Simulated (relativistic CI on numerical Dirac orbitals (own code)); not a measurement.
Line list: Forbidden lines, Md LXXXV

Calculated at this level of theory: Dirac-Coulomb-Breit CI, separate exchange-only KLI orbitals for each configuration, a model potential for QED, unscaled Slater integrals (own radial code, finite nucleus).

CI space (outside the closed core [Ne]): 3s²3p⁵, 3s²3p⁴3d, 3s3p⁶, 3s3p⁵3d, 3s3p⁴3d², 3p⁶3d, 3s²3p³3d4p, 3s²3p⁴4s, 3s²3p⁴4p, 3s3p⁴3d4s, 3p⁶4s, 3s²3p⁴4d, 3p⁶4p, 3s²3p⁴4f, 3s3p⁵4s, 3s3p⁵4p, 3p⁵3d4p, 3s3p⁵4d, 3s3p⁵4f, 3s²3p⁴5s, 3s²3p³4s4p, 3s²3p⁴5p, 3s²3p⁴5d, 3s²3p⁴5f, 3s²3p⁴5g, 3s3p⁴4s², 3s3p⁵5s, 3s²3p⁴6s, 3s²3p³3d², 3s²3p²3d³, 3s3p³3d³, 3s²3p²3d²4s, 3s²3p²3d²4p, 3s²3p²3d²4d, 3p⁵3d², 3p⁴3d³, 3p⁴3d²4s, 3p⁴3d²4p, 3p⁴3d²4d, 3s²3p³3d4s, 3s3p³3d²4s, 3s²3p²3d4s², 3s²3p²3d4s4p, 3s²3p²3d4s4d, 3p⁵3d4s, 3p⁴3d4s², 3p⁴3d4s4p, 3p⁴3d4s4d, 3s²3p³4s², 3s3p³3d4s², 3s²3p²4s²4p, 3s²3p²4s²4d, 3s²3p³4p², 3s²3p²3d4p², 3s3p³3d4p², 3s²3p²4s4p², 3s²3p²4p³, 3s²3p²4p²4d. Double excitations out of closed p, d and f shells are left out; levels of such configurations are missing from the list, as are those of other unlisted configurations, and high levels can miss mixing partners. These lack a partner that the ground configuration has and come out too high: 3s²3p⁴4f, 3s3p⁵4p, 3s3p⁵4d, 3s3p⁵4f, 3s²3p⁴5s.

```tsv
λ vac (Å)	Lower	Upper	Type	A (s⁻¹)	gf	Branching (%)
5.2758	3s²3p³3d² ²G°7/2 [13]	3s3p³3d³ ⁴D°7/2 [212]	E2	9.87e+09	3.30e-04	2.9
5.2766	3s²3p³3d² ⁴G°9/2 [18]	3s3p³3d³ ⁴H°13/2 [303]	E2	6.45e+09	3.77e-04	3.4
5.3363	3s²3p³3d² ²H°11/2 [22]	3s3p³3d³ ⁴H°13/2 [303]	E2	8.25e+09	4.93e-04	4.4
7.3438	3s²3p⁴3d ²F7/2 [7]	3s²3p⁴3d ²F7/2 [82]	M1	3.64e+09	2.36e-04	6.6
7.3520	3s²3p⁴3d ⁴F9/2 [8]	3s²3p⁴3d ²F7/2 [82]	M1	1.32e+10	8.55e-04	23.9
7.4355	3s²3p⁴3d ²F7/2 [7]	3s²3p⁴3d ²F5/2 [78]	M1	2.45e+10	1.22e-03	44.9
7.4482	3s²3p⁴3d ²F7/2 [7]	3s²3p⁴3d ²G9/2 [77]	M1	3.53e+09	2.93e-04	6.7
7.4567	3s²3p⁴3d ⁴F9/2 [8]	3s²3p⁴3d ²G9/2 [77]	M1	1.55e+10	1.29e-03	29.6
7.4728	3s²3p⁵ ²P°3/2 [1]	3s²3p⁵ ²P°1/2 [49]	M1	3.81e+10	6.38e-04	45.2
7.4898	3s²3p⁴3d ⁴D5/2 [3]	3s²3p⁴3d ²G7/2 [63]	M1	2.68e+09	1.80e-04	7.5
7.4971	3s²3p⁴3d ²F7/2 [5]	3s²3p⁴3d ²G7/2 [63]	M1	1.62e+10	1.09e-03	45.2
7.5283	3s²3p⁴3d ²F7/2 [7]	3s²3p⁴3d ⁴D7/2 [71]	M1	1.17e+10	7.92e-04	21.9
7.5326	3s²3p⁴3d ⁴D5/2 [3]	3s²3p⁴3d ⁴F3/2 [61]	M1	2.63e+10	8.96e-04	29.7
7.5370	3s²3p⁴3d ⁴F9/2 [8]	3s²3p⁴3d ⁴D7/2 [71]	M1	1.52e+10	1.04e-03	28.5
7.5394	3s²3p⁴3d ²P1/2 [9]	3s²3p⁴3d ²P3/2 [76]	M1	1.68e+10	5.73e-04	23.2
7.5547	3s²3p³3d² ²H°11/2 [22]	3s²3p³3d² ²I°13/2 [123]	M1	6.13e+09	7.35e-04	61.5
7.5900	3s²3p³3d² ²H°11/2 [22]	3s²3p³3d² ²H°11/2 [119]	M1	1.53e+10	1.59e-03	2.0
7.5934	3s²3p³3d² ⁴G°9/2 [18]	3s²3p³3d² ⁶F°9/2 [108]	M1	2.13e+10	1.84e-03	2.0
7.5942	3s²3p³3d² ⁴G°11/2 [34]	3s²3p³3d² ⁴H°13/2 [182]	M1	6.19e+09	7.49e-04	26.7
7.6054	3s²3p⁴3d ²D5/2 [11]	3s²3p⁴3d ²D5/2 [80]	M1	1.05e+10	5.49e-04	17.8
7.6210	3s²3p³3d² ⁴F°7/2 [19]	3s²3p³3d² ⁶F°5/2 [109]	M1	1.34e+10	6.99e-04	3.7
7.6501	3s²3p⁴3d ²D5/2 [11]	3s²3p⁴3d ²F5/2 [78]	M1	1.29e+10	6.79e-04	23.6
7.6535	3s²3p⁴3d ²P3/2 [15]	3s²3p⁴3d ²D5/2 [80]	M1	1.13e+10	5.96e-04	19.1
7.6876	3s²3p⁴3d ²D3/2 [6]	3s²3p⁴3d ⁴F3/2 [61]	M1	1.09e+10	3.87e-04	12.3
7.7021	3s²3p³3d² ²D°5/2 [35]	3s²3p³3d² ⁴D°7/2 [180]	M1	1.19e+10	8.50e-04	3.2
7.7051	3s²3p³3d² ⁴D°3/2 [20]	3s²3p³3d² ⁶F°5/2 [109]	M1	1.07e+10	5.72e-04	3.0
7.7117	3s²3p³3d² ⁴G°11/2 [34]	3s²3p³3d² ⁶F°11/2 [175]	M1	1.97e+10	2.11e-03	16.1
7.7213	3s²3p³3d² ²F°7/2 [36]	3s²3p³3d² ⁴D°7/2 [180]	M1	1.48e+10	1.06e-03	4.0
7.8272	3s²3p⁴3d ²D5/2 [16]	3s²3p⁴3d ⁴D7/2 [71]	M1	1.08e+10	7.91e-04	20.2
7.8288	3s²3p³3d² ⁴F°9/2 [37]	3s²3p³3d² ⁶F°11/2 [175]	M1	1.41e+10	1.56e-03	11.6
```

Terms are leading LS components. Brackets give the number of a level in order of energy, since labels repeat. The list gives strong lines, with weight on those to low levels, among the lowest 400 of 10092 levels, so that lines to higher ones, which can be the strongest, are missing. Levels whose partners in the same complex of configurations lie outside the list can be far off, and so can their lines. Rates are taken at the computed energies, electric ones in the length gauge.

At this charge energies of transitions that change n are usually good to better than 1 %, and those within a shell (Δn = 0) to a few per cent.

LS names give the leading component of a level, which can be under half, so a name can repeat, a term be missing and a line seem to break the LS rules.

Timing: the run behind this took 21 s of wall time on one thread of Arm Neoverse N1. The host was shared with other jobs, which can slow a run.
